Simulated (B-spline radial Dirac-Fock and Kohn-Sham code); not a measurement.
Method: independent-particle radiative and Coulomb Auger rates from relativistic LDA hole-state orbitals, with Dirac-Fock energies. Computed with a radial B-spline solver. Free neutral atoms.

Q: Order these holes by fluorescence yield, smallest first.
A. Pd M4 (3d3/2)
B. Pu M5 (3d5/2)
C. Fr L3 (2p3/2)
D. Lu M5 (3d5/2)
E. Dy K (1s)

A: A (0.000236), D (0.0156), B (0.0491), C (0.389), E (0.942).
